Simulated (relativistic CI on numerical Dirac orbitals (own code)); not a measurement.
## The 6d ions of charge 6+

Method of calculation: Dirac-Coulomb-Breit CI, KLI orbitals optimised for each configuration, model QED, valence Slater integrals scaled by 0.85 (own radial code, finite nucleus).

Each species is treated in one configuration, given outside its closed core, with all valence electrons in the open shell. Radial values are for the open shell of highest l, unscaled and averaged over j; ζ includes the Breit term. Labels give the leading LS character, summed over repeated terms.

```
 Ion  Configuration  Its lowest level  LS weight (%)  ζ (cm⁻¹)  F² (cm⁻¹)  F⁴ (cm⁻¹)       Next level  E (cm⁻¹)
Bh6+             6d            2D_3/2            100      7434                                 2D_5/2     18627
Hs6+            6d2              3F_2             81      8326      65580      44720             3P_0     15781
Mt6+            6d3            4F_3/2             62      9274      67360      45950           4F_5/2     16424
Ds6+            6d4              3P_0             54     10270      69150      47190             5D_1     17501
Rg6+            6d5   J = 5/2 (mixed)             31     11330      70950      48430  J = 5/2 (mixed)     18457
Cn6+            6d6     J = 4 (mixed)             46     12440      72740      49670    J = 2 (mixed)    6435.6
```

Run times: 6 timed runs behind this needed 0.19 to 0.2 s of wall time each (median 0.19 s), on one thread (processor not recorded).
